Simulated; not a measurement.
Input (CCSD(T,core; 1s of Na to Cl frozen)/cc-pwCVTZ): A basis named .json is the Basis Set Exchange file of that set.

Input:
```yaml
crystal:
  periodic: [false, false, false]
  atoms:
    - {symbol: Si, position_ang: [-0.01014766, 0.01439914, 0.63311610]}
    - {symbol: F, position_ang: [1.06775889, -0.71365869, -0.45945974]}
    - {symbol: F, position_ang: [-1.05197364, 0.69126002, -0.52538753]}
basis:
  gaussian:
    orbitals: cc-pwCVTZ.json
total_charge: -1
magnetization: {spin_polarized: true, initial_magnetization: 1}
correlation: {method: ccsd_t, frozen_orbitals: {F: 0, Si: 1}}
```

Output:

```
WARN dft: RAYON_NUM_THREADS=1 ignored (pool sized by the plan → 1); use --threads N
Functional definition: HF
integrals: 0.52 GiB planned
871 factors; integrals over basis functions are off by at most 6.2e-4 eV
mean field: 0.43 GiB planned
mean field evaluation 1: about -13277.9381 eV, gradient 1.3e1 eV
mean field evaluation 2: about -13277.9523 eV, gradient 1.3e1 eV
mean field evaluation 4: about -13278.8040 eV, gradient 1.9e0 eV
mean field evaluation 8: about -13278.8589 eV, gradient 1.6e-1 eV
mean field evaluation 16: about -13278.6751 eV, gradient 5.5e0 eV
mean field evaluation 32: about -13276.2927 eV, gradient 6.6e-3 eV
mean field -13278.85950599 eV, -487.9890861107 hartree, gradient 1.4e-6 eV, S^2 0.792405; 1 other end points of the search recorded, 0 dependent functions left out
determinant -13278.85950599 eV, -487.9890861107 hartree, with singles and doubles -13305.83330445 eV, -488.9803549207 hartree
determinant -13276.29267070 eV, -487.8947566539 hartree, with singles and doubles -13303.58815998 eV, -488.8978473834 hartree
1 core orbitals not correlated
reference -13278.85950599 eV, -487.9890861107 hartree; 16, 15 occupied and 128, 129 virtual orbitals, 871 factors
second order -26.75540233 eV of doubles, -0.00000000 eV of singles
coupled cluster: 1.87 GiB planned
cycle   1  -27.00260934 eV  change    -5.7e0 eV  update   2.6e-2
cycle   2  -27.07706230 eV  change   -7.4e-2 eV  update   5.3e-3
cycle   3  -27.07650501 eV  change    5.6e-4 eV  update   2.7e-3
cycle   4  -27.07506780 eV  change    1.4e-3 eV  update   1.0e-3
cycle   5  -27.07564441 eV  change   -5.8e-4 eV  update   4.3e-4
cycle   6  -27.07590888 eV  change   -2.6e-4 eV  update   1.6e-4
cycle   7  -27.07601521 eV  change   -1.1e-4 eV  update   5.7e-5
cycle   8  -27.07604363 eV  change   -2.8e-5 eV  update   2.1e-5
perturbative correction -0.63275499 eV, -0.0232533169 hartree
Total energy: -13306.56830460 eV, -489.0073656782 hartree
```
